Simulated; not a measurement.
Exchange energies: the exact (Fock) value of the Kohn-Sham orbitals and density-functional approximations, as 100 (|E| - |E exact|)/|E exact|, negative where the magnitude is too small. Species: Au75+ [He] 2s2; Sb3+ [Kr] 4d10 5s2; Co26+ 1s1. Method: non-relativistic Kohn-Sham, LDA (Slater exchange, Perdew-Wang correlation), spin-polarised, spherical densities, point nucleus; computed with a radial shooting solver on a logarithmic mesh with Libxc functionals. Every spin shell is full or empty, so the densities are truly spherical. Functionals are evaluated on that one density, not self-consistently.

[
 {"functional": "exact (hartree)", "Au75+": "-64.0884", "Sb3+": "-162.855", "Co26+": "-8.42019"},
 {"functional": "LDA", "Au75+": "-12.35", "Sb3+": "-4.81", "Co26+": "-14.22"},
 {"functional": "revPBE", "Au75+": "+0.26", "Sb3+": "-0.27", "Co26+": "-0.62"},
 {"functional": "OPTX", "Au75+": "0.00", "Sb3+": "+1.27", "Co26+": "-0.60"},
 {"functional": "SOGGA", "Au75+": "-5.22", "Sb3+": "-2.25", "Co26+": "-6.55"},
 {"functional": "EV93", "Au75+": "+4.31", "Sb3+": "-0.28", "Co26+": "+3.70"},
 {"functional": "APBE", "Au75+": "+0.65", "Sb3+": "+0.32", "Co26+": "-0.55"},
 {"functional": "TPSS", "Au75+": "+0.59", "Sb3+": "-0.28", "Co26+": "+0.01"},
 {"functional": "MS2", "Au75+": "+0.54", "Sb3+": "-0.58", "Co26+": "+0.01"}
]

Time and hardware: 3 timed runs behind this took 0.08 to 0.3 s of wall time each, on one thread (processor not recorded).
